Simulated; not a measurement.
All-electron atom: Mo in [Kr] 4d5 5s1.

Calculated with a radial shooting solver on a logarithmic mesh with Libxc functionals: scalar-relativistic Kohn-Sham, r2SCAN, spin-unpolarised, spherical densities, finite nucleus; meta-GGA in the generalised Kohn-Sham scheme; Fermi nuclear charge, rms radius 4.4091 fm.

Energy parts (eV):
total: -110182.427
kinetic: 113608.579
electron-nucleus: -265526.592
Hartree: 45106.581
exchange-correlation: -3370.995

Orbitals (lengths in bohr, moments of r in powers of bohr; <r^-3> diverges for s and p1/2; r(max) is where P^2 peaks):
1s: occ. 2; eigenvalue (eV) -19866.04; <r^2> 0.001670; r(max) 0.02287; <r^4> 7.224e-06
2s: occ. 2; eigenvalue (eV) -2818.053; <r^2> 0.02782; r(max) 0.1295; <r^4> 0.001335
2p: occ. 6; eigenvalue (eV) -2516.741; <r^2> 0.02193; r(max) 0.1036; <r^-3> 2552; <r^4> 0.0009592
3s: occ. 2; eigenvalue (eV) -485.1511; <r^2> 0.2097; r(max) 0.3830; <r^4> 0.06811
3p: occ. 6; eigenvalue (eV) -385.4341; <r^2> 0.2151; r(max) 0.3769; <r^-3> 425.6; <r^4> 0.07552
3d: occ. 10; eigenvalue (eV) -223.7018; <r^2> 0.2074; r(max) 0.3235; <r^-3> 56.26; <r^4> 0.08357
4s: occ. 2; eigenvalue (eV) -66.2643; <r^2> 1.401; r(max) 0.9908; <r^4> 2.988
4p: occ. 6; eigenvalue (eV) -39.6881; <r^2> 1.767; r(max) 1.072; <r^-3> 59.21; <r^4> 5.023
4d: occ. 5; eigenvalue (eV) -3.7160; <r^2> 5.040; r(max) 1.378; <r^-3> 3.585; <r^4> 62.07
5s: occ. 1; eigenvalue (eV) -4.0233; <r^2> 15.00; r(max) 2.984; <r^4> 373.6
5p: occ. 0; eigenvalue (eV) -0.8352; <r^2> 33.56; r(max) 4.054; <r^-3> 2.317; <r^4> 2218

The highest occupied level is 4d at -3.716 eV. The density falls to 0.001 e/bohr^3 at r = 4.72 bohr.

The run behind this took 0.12 s of wall time on one thread (processor not recorded).
